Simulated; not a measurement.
Reactions of C2H3BFNO (`N#CCB(O)F`).

Isolated molecules relaxed with PBE0-D4/def2-TZVP; ΔE leaves out vibrations. CCSD(T)/CBS adds triple-zeta CCSD(T) − MP2 to the extrapolated MP2 energy (def2 sets, frozen cores). This one scheme is used for every species, atoms too. For atomizations the MP2-based limit and the directly extrapolated one differ by several kJ/mol either way, and by 10 to 25 for some Ge, Se and Sn compounds, so smaller differences from it don't rank the levels. DFT in def2-TZVPP. Open shells (•) are unrestricted, without spin–orbit coupling. Spin–orbit coupling would lower the free atoms: a little for B, C, F, O. def2 core potentials past Kr. For Sn outer-core shells are correlated without core-valence functions, so the limit isn't a true one: a few kJ/mol of doubt a bond, and 10 to 20 or more in all where bonds break to atoms. One conformer a species, not always the lowest.

```json
{"reaction": "`N#CCB(O)F` + `OC(F)[SiH3]` → `N#COC(F)[SiH3]` + `CB(O)F`", "PBE0-D4 (kcal/mol)": "17.7", "PBE-D4 (kcal/mol)": "16.5", "B2PLYP (kcal/mol)": "17.7", "CCSD(T)/CBS(def2) (kcal/mol)": "19.4"}
{"reaction": "`N#CCB(O)F` + HCl → `N#CCCl` + `OBF`", "PBE0-D4 (kcal/mol)": "22.7", "PBE-D4 (kcal/mol)": "21.4", "B2PLYP (kcal/mol)": "21.3", "CCSD(T)/CBS(def2) (kcal/mol)": "22.2"}
{"reaction": "`N#CCB(O)F` → `FCB1N=CO1`", "PBE0-D4 (kcal/mol)": "77.7", "PBE-D4 (kcal/mol)": "76.6", "B2PLYP (kcal/mol)": "85.4", "CCSD(T)/CBS(def2) (kcal/mol)": "84.4"}
{"reaction": "`N#CCB(O)F` → `NC1=C(O)B1F`", "PBE0-D4 (kcal/mol)": "60.7", "PBE-D4 (kcal/mol)": "59.5", "B2PLYP (kcal/mol)": "71.7", "CCSD(T)/CBS(def2) (kcal/mol)": "72.0"}
{"reaction": "`N#CCB(O)F` + `C#CF` → `OB(F)F` + `C#CCC#N`", "PBE0-D4 (kcal/mol)": "-52.4", "PBE-D4 (kcal/mol)": "-50.2", "B2PLYP (kcal/mol)": "-55.6", "CCSD(T)/CBS(def2) (kcal/mol)": "-56.4"}
{"reaction": "`N#CCB(O)F` + `OC(F)(F)F` → `OB(O)F` + `N#CCC(F)(F)F`", "PBE0-D4 (kcal/mol)": "-23.2", "PBE-D4 (kcal/mol)": "-23.1", "B2PLYP (kcal/mol)": "-25.3", "CCSD(T)/CBS(def2) (kcal/mol)": "-26.0"}
{"reaction": "`N#CCB(O)F` + `[SiH3][S][SnH3]` → `OB(F)[S][SnH3]` + `N#CC[SiH3]`", "PBE0-D4 (kcal/mol)": "4.3", "PBE-D4 (kcal/mol)": "3.3", "B2PLYP (kcal/mol)": "4.3", "CCSD(T)/CBS(def2) (kcal/mol)": "4.7"}
{"reaction": "`N#CCB(O)F` → `FC/N=C1/BO1`", "PBE0-D4 (kcal/mol)": "98.2", "PBE-D4 (kcal/mol)": "92.8", "B2PLYP (kcal/mol)": "104.4", "CCSD(T)/CBS(def2) (kcal/mol)": "106.0"}
{"reaction": "`N#CCB(O)F` + H–F → `OB(F)CF` + `C#N`", "PBE0-D4 (kcal/mol)": "22.1", "PBE-D4 (kcal/mol)": "20.9", "B2PLYP (kcal/mol)": "19.7", "CCSD(T)/CBS(def2) (kcal/mol)": "21.5"}
{"reaction": "`N#CCB(O)F` → B• + 2 C• + F• + 3 H• + N• + O•", "PBE0-D4 (kcal/mol)": "1006.1", "PBE-D4 (kcal/mol)": "1037.3", "B2PLYP (kcal/mol)": "996.1", "CCSD(T)/CBS(def2) (kcal/mol)": "997.9"}
```

Largest T1 diagnostic: 0.016, for `FC/N=C1/BO1`.

Wall-clock times of runs on species here (2 to 10 atoms): PBE0-D4/def2-TZVPP single point (22 runs), 0.15 to 6.5 s each on 2 to 4 threads; PBE-D4/def2-TZVPP single point (22 runs), 0.2 to 4 s each on 2 to 4 threads; PBE0-D4/def2-TZVP relaxation (22 runs), 0.65 s to 1.9 min each on 2 to 4 threads, plus one NVIDIA H100 GPU for one of the runs; CCSD(T)/def2-TZVPP single point (22 runs), 0.25 s to 4 min each on 2 to 4 threads, plus one NVIDIA H100 GPU for one of the runs; PBE0-D4/def2-TZVP vibrational analysis (19 runs), 1.2 s to 2.8 min each on 2 to 4 threads, plus one NVIDIA H100 GPU for one of the runs. They ran on various AMD EPYC, Arm Neoverse and Intel Xeon processors (where recorded). Some hosts and some GPUs were shared with other jobs. The program was a development build.
